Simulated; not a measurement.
Polarisability of the californium ion Cf3+, [Rn] 5f9, at imaginary frequency. Calculated with a radial shooting solver on a logarithmic mesh with Libxc functionals: scalar-relativistic Kohn-Sham, LDA (Slater exchange, Perdew-Wang correlation), spin-polarised, spherical densities, finite nucleus; open shells are filled with parallel spins first (spin-orbit coupling, left out, can overturn this in heavy ions); Fermi nuclear charge, rms radius 5.84 fm (estimated from 0.836 A^(1/3) + 0.57 fm). Response by self-consistent Sternheimer equations with the Hartree and adiabatic LDA kernel, the relativistic mass of each level held fixed and spin-orbit coupling left out.

w (hartree)  alpha1(iw) (bohr^3)
0.00266                    7.644
0.0143                     7.641
0.0360                     7.628
0.0697                     7.583
0.118                      7.477
0.186                      7.266
0.280                      6.906
0.413                      6.374
0.605                      5.649
0.892                      4.703
1.35                       3.545
2.12                       2.316
3.59                       1.244
6.94                      0.4919
17.5                      0.1123

Static values: alpha1 = 7.644 bohr^3 (1.133 angstrom^3; uncoupled 16.72). C6 = 54.53, triple-dipole C9 = 280.5 atomic units. One-pole (London) frequency 4 C6 / (3 alpha1^2) = 1.244 hartree, against 1.159 for minus the highest occupied eigenvalue.

Timing: the run behind this took 3.8 s of wall time on one thread (processor not recorded).
